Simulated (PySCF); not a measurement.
Match the calculated data to a structure.

All candidates are C6H4ClF.

| technique | computed result |
| --- | --- |
| Triplet | lowest triplet excitation (Tamm–Dancoff): 2.95 eV [TDA PBE0/def2-SVPD] |
| NMR, other nuclei | isotropic shieldings of nuclei other than C and H, by class: 319 (1 F), 729 (1 Cl) ppm [GIAO PBE0/pcSseg-1] |
| UV, strongest line | among the 8 lowest singlet transitions: S5 at 6.40 eV (194 nm, f = 0.550) [TDDFT PBE0/def2-SVPD] |
| Polarisability | 90.1 au [PBE0/def2-SVPD] |
| 1H NMR | chemical shifts (computed TMS as zero) by class: 6.91 (1 H), 6.64 (1 H), 5.38 (1 H), 5.17 (1 H) ppm [GIAO PBE0/pcSseg-1] |
| Rotational structure | rotational constants A, B, C: 2.616, 1.230, 0.836 GHz [GFN2-xTB] |
| 13C NMR | chemical shifts (computed TMS as zero) by class: 151.3 (1 C), 146.7 (1 C), 146.4 (1 C), 145.9 (1 C), 134.1 (1 C), 105.2 (1 C) ppm [GIAO PBE0/pcSseg-1] |
| Dipole | 1.07 D [PBE0/def2-SVPD] |

Electronic properties: PySCF, gas phase, density fitting. Levels stand in brackets. Isolated species at its GFN2-xTB geometry, gas phase. NMR classes are plain means over equivalent atoms (diastereotopic ones count apart unless rotation or inversion swaps them), as if these changed places fast.

**Question.** Which candidate is it?
A. `Fc1ccccc1Cl`
B. `C=C1C=C(Cl)/C1=C\F`
C. `Fc1cccc(Cl)c1`
D. `CC#CC#C[C@@H](F)Cl`
E. `C=C1C=C(Cl)/C1=C/F`

**Answer.** E. It is `C=C1C=C(Cl)/C1=C/F`. Numbering: `[CH2:1]=[C:2]1[CH:3]=[C:4]([Cl:5])/[C:6]1=[CH:7]/[F:8]`. Its formula, C6H4ClF, gives 4 degrees of unsaturation: 1 ring and 3 π bonds in the structure found. 6 carbons fall into 6 classes; from least to most shielded: vinylic C–Cl carbon [C4] (151.3 ppm), alkene CH carbon [C3] (146.7 ppm), vinylic C–F carbon [C7] (146.4 ppm), fully substituted alkene carbon [C2] (145.9 ppm), fully substituted alkene carbon [C6] (134.1 ppm), terminal =CH2 carbon [C1] (105.2 ppm). Hydrogen classes from least to most shielded: 1 H on a vinylic C–F carbon, C7 (6.91 ppm), 1 H on an alkene CH carbon, C3 (6.64 ppm), 1 H on a terminal =CH2 carbon, C1 (5.38 ppm), 1 H on a terminal =CH2 carbon, C1 (5.17 ppm). The other shieldings belong to: 319 ppm, vinyl fluorine [F8]; 729 ppm, vinyl chlorine [Cl5]. The optimised geometry has point group Cs and is an asymmetric top.

The others, at the same levels:
- `CC#CC#C[C@@H](F)Cl` fails: its computed 13C shifts are 97.6 (1 C), 92.6 (1 C), 87.8 (1 C), 70.5 (1 C), 70.0 (1 C), 5.6 (1 C) ppm, 1H shifts are 6.78 (1 H), 2.25 (3 H) ppm and rotational constant A is 5.124 GHz (against 2.616 GHz).
- `Fc1ccccc1Cl` fails: its computed 13C shifts are 168.8 (1 C), 137.5 (1 C), 133.4 (1 C), 133.2 (1 C), 129.6 (1 C), 122.8 (1 C) ppm, 1H shifts are 7.70 (1 H), 7.48 (1 H), 7.44 (1 H), 7.36 (1 H) ppm and lowest triplet excitation (Tamm–Dancoff) is 4.04 eV (against 2.95 eV).
- `C=C1C=C(Cl)/C1=C\F` fails: its computed 13C shifts are 155.0 (1 C), 147.2 (1 C), 146.5 (1 C), 145.5 (1 C), 132.8 (1 C), 99.5 (1 C) ppm, 1H shifts are 6.91 (1 H), 6.64 (1 H), 4.98 (1 H), 4.83 (1 H) ppm and strongest line among the 8 lowest singlet transitions is S3 at 6.12 eV (203 nm, f = 0.539) (against S5 at 6.40 eV).
- `Fc1cccc(Cl)c1` fails: its computed 13C shifts are 173.0 (1 C), 147.4 (1 C), 136.0 (1 C), 130.2 (1 C), 122.8 (1 C), 119.3 (1 C) ppm, 1H shifts are 7.58 (1 H), 7.37 (1 H), 7.36 (1 H), 7.20 (1 H) ppm and rotational constant A is 3.458 GHz (against 2.616 GHz).

Wall-clock times with 12 atoms in the input: PBE0/pcSseg-1 NMR shielding (5 runs), 15 to 30 s each; TDDFT PBE0/def2-SVPD (3 runs), 22 to 49 s each. They ran on one thread of Arm Neoverse V2 (where recorded). This isn't a like-for-like benchmark. Some hosts were shared with other jobs.
